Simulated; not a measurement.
Question: All-electron atom: Cn I in [Rn] 5f14 6d9.5 7s2 7p0.5 (fractional occupations, a model configuration). All-electron calculation, Dirac Kohn-Sham, BLYP, spin-unpolarised, spherical densities, finite nucleus; open shells are shared between the two j in proportion to 2j + 1; Fermi nuclear charge, rms radius 6.07 fm (estimated from 0.836 A^(1/3) + 0.57 fm). Program: a radial shooting solver on a logarithmic mesh with Libxc functionals. Some entries of the table are withheld. Estimate them.

orbital,occ.,eigenvalue (hartree),<1/r> (bohr^-1),<r^2> (bohr^2)
1s1/2,2,-7031.990,185.8,0.0001410
2s1/2,2,-1428.378,49.81,0.002001
2p1/2,2,-1393.142,50.58,0.001285
2p3/2,4,-994.6757,28.75,0.002433
3s1/2,2,-382.3560,17.44,0.01324
3p1/2,2,-364.7177,17.52,0.01153
3p3/2,4,-268.4429,11.72,0.01750
3d3/2,4,-240.3669,11.62,0.01280
3d5/2,6,-223.9119,10.76,0.01432
4s1/2,2,-108.9526,7.410,0.05958
4p1/2,2,-100.2481,(1),0.05769
4p3/2,4,-72.84550,(2),0.08176
4d3/2,4,-59.20434,(3),0.07760
4d5/2,6,-54.77778,(4),0.08444
4f5/2,6,-36.87364,4.686,0.07232
4f7/2,8,-35.57230,4.572,0.07532
5s1/2,2,-28.10242,3.420,0.2307
5p1/2,2,-24.20052,3.322,0.2390
5p3/2,4,-16.36405,2.557,0.3355
5d3/2,4,-10.65675,2.353,(5)
5d5/2,6,-9.54769,2.226,(6)
6s1/2,2,-5.01728,1.515,0.9646
6p1/2,2,(7),1.403,1.104
5f5/2,6,-2.83296,1.851,0.5750
5f7/2,8,-2.60076,1.802,0.6036
6p3/2,4,(8),1.070,1.695
6d3/2,3.8,-0.43456,0.7937,3.146
7s1/2,2,-0.38682,(9),6.682
6d5/2,5.7,-0.31431,0.7263,3.779
7p1/2,0.166667,-0.13437,0.3996,12.16
7p3/2,0.333333,-0.04641,0.2552,30.10

Answer: 
(1) 4p1/2 <1/r> (bohr^-1): 7.348
(2) 4p3/2 <1/r> (bohr^-1): 5.375
(3) 4d3/2 <1/r> (bohr^-1): 5.208
(4) 4d5/2 <1/r> (bohr^-1): 4.900
(5) 5d3/2 <r^2> (bohr^2): 0.3790
(6) 5d5/2 <r^2> (bohr^2): 0.4132
(7) 6p1/2 eigenvalue (hartree): -3.61542
(8) 6p3/2 eigenvalue (hartree): -1.99992
(9) 7s1/2 <1/r> (bohr^-1): 0.5311

The run behind this took 0.18 s on one thread (processor not recorded).
